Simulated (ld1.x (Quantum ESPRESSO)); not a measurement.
## PBE PAW dataset for gallium, scalar-relativistic all-electron reference.

ld1.x (Quantum ESPRESSO) 7.5 was run on this input:

```
&input
   title='Ga', zed=31., rel=1, dft='PBE', iswitch=3,
   config='[Ar] 3d10 4s2 4p1',
   nld=3, rlderiv=3.00, eminld=-3.0, emaxld=5.0, deld=0.02
 /
 &inputp
   pseudotype=3, lpaw=.true., tm=.true., lloc=-2, rcloc=1.25,
   nlcc=.true., new_core_ps=.true., rcore=0.95,
   which_augfun='BESSEL', rmatch_augfun=1.20,
   file_pseudopw='Ga.UPF', file_wfcaegen='ae.wfc', file_wfcncgen='nc.wfc', file_beta='beta', file_chi='chi', file_wfcusgen='us.wfc'
 /
6
4S  1  0   2.00   0.00  1.50  1.80  0.0
4S  1  0   0.00   1.65  1.50  1.80  0.0
4P  2  1   1.00   0.00  2.45  2.75  0.0
4P  2  1   0.00   0.35  2.45  2.75  0.0
3D  3  2  10.00   0.00  1.05  1.35  0.0
3D  3  2   0.00   1.55  1.05  1.35  0.0
 &test
   configts(1)='3d10 4s2 4p1'
 /
```

Command:

```bash
ld1.x < Ga.in > Ga.out
```

Resulting log (shortened: banner, matrices, multipoles, cross overlaps and the repeated all-electron block are left out):

```
Program LD1 v.7.5
     --------------------------- All-electron run ----------------------------

     Ga
     scalar relativistic calculation

     atomic number is 31.00
     dft =PBE   lsd =0 sic =0 latt =0  beta=0.20 tr2=1.0E-14
     Exchange-correlation= PBE
                           (   1   4   3   4   0   0   0)
     mesh =1205 r(mesh) = 101.09016 a.u. xmin = -7.00 dx = 0.01250
     1 Ry =  13.60569312 eV, c = 137.03599908

     n l     nl                  e(Ry)          e(Ha)          e(eV)
     1 0     1S 1( 2.00)      -751.8885      -375.9443    -10229.9645
     2 0     2S 1( 2.00)       -92.7792       -46.3896     -1262.3250
     2 1     2P 1( 6.00)       -80.7630       -40.3815     -1098.8366
     3 0     3S 1( 2.00)       -10.8870        -5.4435      -148.1258
     3 1     3P 1( 6.00)        -7.2660        -3.6330       -98.8592
     3 2     3D 1(10.00)        -1.4078        -0.7039       -19.1544
     4 0     4S 1( 2.00)        -0.6577        -0.3288        -8.9483
     4 1     4P 1( 1.00)        -0.1896        -0.0948        -2.5791

     final scf error:  1.8E-15 reached in  28 iterations

     Etot =   -3887.879138 Ry,   -1943.939569 Ha,  -52897.290452 eV

     Ekin =    3953.977613 Ry,    1976.988806 Ha,   53796.606017 eV
     Encl =   -9369.232565 Ry,   -4684.616282 Ha, -127474.903073 eV
     Eh   =    1678.315257 Ry,     839.157629 Ha,   22834.642352 eV
     Exc  =    -150.939443 Ry,     -75.469722 Ha,   -2053.635748 eV

     normalization and overlap integrals

     s(1S/1S) =  1.000000  <r> =   0.0486  <r2> =    0.0032  r(max) =   0.0319
     s(2S/2S) =  1.000000  <r> =   0.2178  <r2> =    0.0560  r(max) =   0.1833
     s(2P/2P) =  1.000000  <r> =   0.1907  <r2> =    0.0446  r(max) =   0.1464
     s(3S/3S) =  1.000000  <r> =   0.6518  <r2> =    0.4906  r(max) =   0.5647
     s(3P/3P) =  1.000000  <r> =   0.6791  <r2> =    0.5442  r(max) =   0.5647
     s(3D/3D) =  1.000000  <r> =   0.8106  <r2> =    0.8629  r(max) =   0.5305
     s(4S/4S) =  1.000000  <r> =   2.3423  <r2> =    6.3902  r(max) =   1.8984
     s(4P/4P) =  1.000000  <r> =   3.4262  <r2> =   14.2371  r(max) =   2.5307

     ------------------------ End of All-electron run ------------------------

     --------------------- Generating PAW atomic setup --------------------

      Generating local potential from pseudized AE potential:
      Matching radius rcloc =   1.2500
      Enforcing V''(0)=0 (lloc=-2)

      Local pseudo, rcloc= 1.241 Estimated cut-off energy=    20.66 Ry

      Computing core charge for nlcc:

       r > 0.95 : true rho core
      Core charge pseudized with two Bessel functions
      Integrated core pseudo-charge :   9.53
      Wfc-us  4S rcutus= 1.806  Estimated cut-off energy=    13.42 Ry
      Wfc-us  4S rcutus= 1.806  Estimated cut-off energy=    17.53 Ry
      Wfc-us  4P rcutus= 2.762  Estimated cut-off energy=     9.92 Ry
      Wfc-us  4P rcutus= 2.762  Estimated cut-off energy=    11.32 Ry
      Wfc-us  3D rcutus= 1.338  Estimated cut-off energy=    65.77 Ry
      Wfc-us  3D rcutus= 1.338  Estimated cut-off energy=   118.23 Ry

     Required augmentation: BESSEL   radius:    1.200000
     Suggested rho cutoff for augmentation:  67.76 Ry

     Estimated PAW energy = -277.714498 Ryd

     ------------------- End of pseudopotential generation -------------------

     Computing logarithmic derivative in   2.99601
     Computing logarithmic derivative in   2.99601
     Computing the partial wave expansion
     R is outside the sphere for l=    0 j= 0.00
     R is outside the sphere for l=    0 j= 0.00
     R is outside the sphere for l=    1 j= 0.00
     R is outside the sphere for l=    1 j= 0.00
     R is outside the sphere for l=    2 j= 0.00
     R is outside the sphere for l=    2 j= 0.00

     ---------------------- Testing the pseudopotential ----------------------

     Ga
     scalar relativistic calculation

     atomic number is 31.00   valence charge is 13.00
     dft = SLA  PW   PBX  PBC   lsd =0 sic =0 latt =0  beta=0.20 tr2=1.0E-14
     mesh =1205 r(mesh) = 101.09016 xmin = -7.00 dx = 0.01250

     n l     nl             e AE (Ry)        e PS (Ry)    De AE-PS (Ry)
     3 2     3D   1(10.00)       -1.40782       -1.40783        0.00001
     1 0     4S   1( 2.00)       -0.65769       -0.65769        0.00000
     2 1     4P   1( 1.00)       -0.18956       -0.18956        0.00000

     eps = 7.6E-15  iter =  4

     Etot =   -3887.879138 Ry,   -1943.939569 Ha,  -52897.290452 eV
     Etotps =  -277.714509 Ry,    -138.857255 Ha,   -3778.498386 eV

     Ekin =     268.603186 Ry,     134.301593 Ha,    3654.532515 eV
     Encl =    -540.891567 Ry,    -270.445784 Ha,   -7359.204677 eV
     Ehrt =     145.513297 Ry,      72.756648 Ha,    1979.809264 eV
     Ecxc =    -150.939424 Ry,     -75.469712 Ha,   -2053.635488 eV
     (Ecc =     -22.103247 Ry,     -11.051623 Ha,    -300.729994 eV)

     ---------------------- End of pseudopotential test ----------------------
```

Generation and configuration tests took about 3 s on one core of a shared server CPU.
